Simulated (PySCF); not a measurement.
**Spinor energies of Po⁵⁵⁺ (polonium, charge +55)**

Start: [Ar] 3d10 4s1; 4s1/2 filled at m_j = +1/2. Calculated with PySCF 2.14 in an uncontracted even-tempered set (16 s from 8.9 bohr⁻², ratio 2.8; 13 p from 12 bohr⁻², ratio 2.8; 8 d from 21 bohr⁻², ratio 2.8; 4 f from 45 bohr⁻², ratio 3): generalised Hartree-Fock with the X2C-1e Hamiltonian and a Gaussian nucleus; one run each with spin-orbit coupling (SO) switched off, then screened by Boettger's factors.

| spinor shell | electrons | ε, spin-free (eV) | ε, screened SO (eV) | weight of nominal j (screened SO) | rms radius, screened SO (bohr) |
| --- | --- | --- | --- | --- | --- |
| 1s1/2 | 2 | -96857.3 | -96815.4 | 1.000 | 0.0175 |
| 2s1/2 | 2 | -20204.0 | -20191.6 | 1.000 | 0.0705 |
| 2p1/2 | 2 | -17725.6 | -19520.7 | 1.000 | 0.0594 |
| 2p3/2 | 4 | -17725.6 | -17047.2 | 1.000 | 0.0679 |
| 3s1/2 | 2 | -7172.0 | -7168.6 | 1.000 | 0.178 |
| 3p1/2 | 2 | -6450.9 | -6876.5 | 1.000 | 0.169 |
| 3d3/2 | 4 | -5758.0 | -5832.7 | 1.000 | 0.160 |
| 3d5/2 | 6 | -5758.0 | -5707.2 | 1.000 | 0.164 |
| 4s1/2 | 1 | -3503.9 | -3503.1 | 1.000 | 0.364 |

**Question.** Where does 3p3/2 lie, and what is the 3p spin-orbit splitting (screened SO)?

**Answer.** At -6287.0 eV, 589.56 eV above 3p1/2.

```csv
quantity,spin-free,screened SO
E (hartree),-19765.58748,-19808.41817
M_J,1/2,1/2
⟨J²⟩,0.750,0.750
⟨L²⟩,0.000,0.109
⟨S²⟩,0.750,0.860
```

Each row is a mean over spinors that exchange with the open shell spreads.

Breit and QED terms are absent; they matter most for the inner s and p1/2 levels.

Densities and radii are taken from the X2C orbitals without a picture-change correction, which distorts them close to the nucleus.

Without spin-orbit coupling the j labels of p, d and f shells carry no meaning; the spin-free column gives the mean over the occupied spinors of each nl shell.
